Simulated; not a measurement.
## A basis-limit estimate, worked out

An elementary step of CH$_{9}$NSSi, closed shell (CH₆SSi ([CH3][SiH2][SH]) + NH₃ → CH₇NSi ([CH3][SiH2][NH2]) + H₂S; bonds formed: Si1–N7, S2–H6; bonds broken: Si1–S2, H6–N7). “Start” is the structure reached by relaxing down from the saddle towards the reactants; PBE0-D4/def2-TZVP structures. The saddle:

```tsv
atom	x (Å)	y (Å)	z (Å)
Si1	-0.7825	0.2255	0.0273
S2	1.1140	-1.8817	0.5168
H3	-1.7119	-0.8977	0.2442
H4	-1.6484	1.3018	-0.5781
C5	0.1511	1.0601	1.4006
H6	0.8677	-0.8585	-1.1057
N7	0.2270	-0.0678	-1.5228
H8	0.3065	-2.8793	0.1223
H9	1.1841	1.2490	1.0980
H10	-0.3145	2.0121	1.6650
H11	0.1934	0.4012	2.2680
H12	-0.3318	-0.4130	-2.2983
H13	0.7453	0.7482	-1.8375
```

Program: an electronic-structure code. Basis: def2-TZVPP and def2-QZVPP. Cores are frozen in the correlated methods.

Energies in eV:

| quantity | saddle | start |
| --- | --- | --- |
| Hartree–Fock, triple zeta (X = 3) | -21335.68734 | -21337.10233 |
| Hartree–Fock, quadruple zeta (X = 4) | -21336.38328 | -21337.78760 |
| MP2 correlation, X = 3 | -20.17225 | -19.82459 |
| MP2 correlation, X = 4 | -21.64942 | -21.28847 |
| CCSD(T) correlation, X = 3 | -22.61027 | -22.30759 |

(1) Work out the barrier at the basis limit: extrapolate Hartree–Fock as E(X) = E∞ + A exp(−7.88 √X) and the MP2 correlation as E(X) = E∞ + B X^−2.97 (the exponents that Neese and Valeev fitted for def2-TZVPP and QZVPP), then add CCSD(T) − MP2 in triple zeta.

T1 diagnostic: at most 0.011.

Answers

(1) Each step is linear, so take the differences first (saddle − start): Hartree–Fock 1.41499 (X = 3) and 1.40432 (X = 4); MP2 correlation -0.34766 and -0.36095; CCSD(T) correlation -0.30268.
Two points give E∞ = E(4) + w [E(4) − E(3)], with w = 1/(exp(7.88 (2 − √3)) − 1) = 0.1377 for Hartree–Fock and w = 1/((4/3)^2.97 − 1) = 0.7407 for the correlation.
Hartree–Fock: 1.40432 + 0.1377 × (-0.01067) = 1.4029 eV.
MP2 correlation: -0.36095 + 0.7407 × (-0.01329) = -0.3708 eV.
CCSD(T) − MP2: -0.30268 − (-0.34766) = 0.0450 eV.
Sum: 1.4029 + (-0.3708) + 0.0450 = 1.0771 eV, or 24.84 kcal/mol. Plain CCSD(T) in triple zeta gives 1.1123 eV, so the larger basis shifts the result by -0.0352 eV.

Labels in which every atom is bracketed show which atoms are joined, not bond orders.

For scale, one of the runs: CCSD(T)/def2-TZVPP, 272 basis functions, launched by `dft run in.yaml --threads 8 --pin off --events-out ev --progress --plain --max-ram 19148MiB`. Time: 26 s of wall clock on 8 CPU threads of an AMD EPYC 9R45; the host was shared. Peak host memory: 6.9 GiB.
